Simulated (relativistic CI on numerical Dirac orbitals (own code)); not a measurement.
# What each ingredient does to the levels of Hs LXXXII

Base calculation: Dirac-Coulomb-Breit CI, orbitals from a KLI potential per configuration, QED by a radiative potential, unscaled Slater integrals.

Configurations in the expansion (outside the closed core [Ne]): 3s2 3p6 3d9, 3s2 3p5 3d10, 3s 3p6 3d10, 3s2 3p6 3d8 4s, 3s2 3p6 3d8 4p, 3s2 3p6 3d8 4d, 3s2 3p4 3d10 4s, 3s2 3p5 3d9 4s, 3s2 3p6 3d8 4f, 3s2 3p6 3d7 4s2, 3s2 3p4 3d10 4p, 3s2 3p5 3d9 4p, 3s2 3p4 3d10 4d, 3s2 3p6 3d7 4s 4p, 3s 3p5 3d10 4s, 3s2 3p5 3d9 4d. Levels of other configurations are missing.

Variants: (1) non-relativistic limit. Shifts of the energy above 3s2 3p6 3d9 2D_5/2, in eV, for the lowest level and the first level of each name with at least 55 % of one term (blank where a level changes its place among those of its configuration and J or its character, or is not in the variant):

```tsv
Level	Base	Δ(1)
3s2 3p6 3d9 2D_5/2	0.00	0.00
3s2 3p6 3d9 2D_3/2	402.53	-402.53
3s2 3p5 3d10 2P°_3/2	1046.56	-464.28
3s2 3p5 3d10 2P°_1/2	3270.77	-2688.49
3s 3p6 3d10 2S_1/2	3723.80	-2813.61
3s2 3p6 3d8 4s 4F_9/2	3782.22	+1118.53
3s2 3p6 3d8 4s 2F_7/2	3787.95	
3s2 3p6 3d8 4s 2S_1/2	3836.44	
3s2 3p6 3d8 4p 2P°_1/2	4025.22	
3s2 3p6 3d8 4s 4F_7/2	4184.89	
3s2 3p6 3d8 4s 4F_5/2	4186.74	
3s2 3p6 3d8 4s 2G_9/2	4206.81	+725.80
3s2 3p6 3d8 4s 2G_7/2	4208.69	+723.92
3s2 3p6 3d8 4s 2P_1/2	4215.14	+713.90
3s2 3p6 3d8 4p 2H°_9/2	4395.62	
3s2 3p6 3d8 4s 4F_3/2	4597.45	
3s2 3p6 3d8 4p 4G°_11/2	4785.69	+254.05
3s2 3p5 3d9 4s 4D°_7/2	4848.08	
3s2 3p5 3d9 4s 2P°_1/2	4869.03
```

At this charge energies of transitions that change n are usually good to better than 1 %, and those within a shell (Δn = 0) to a few per cent.

Ionisation energy from the two ground configurations alone: base 11393 eV. The NIST ASD value (theoretical) is 11390 eV.

LS names give the leading component of a level, which can be under half, so a name can repeat, a term be missing and a line seem to break the LS rules.

Timing: of two timed runs behind this, the shorter took 1.2 s of wall time and the longer 2.2 s, on one thread (processor not recorded).
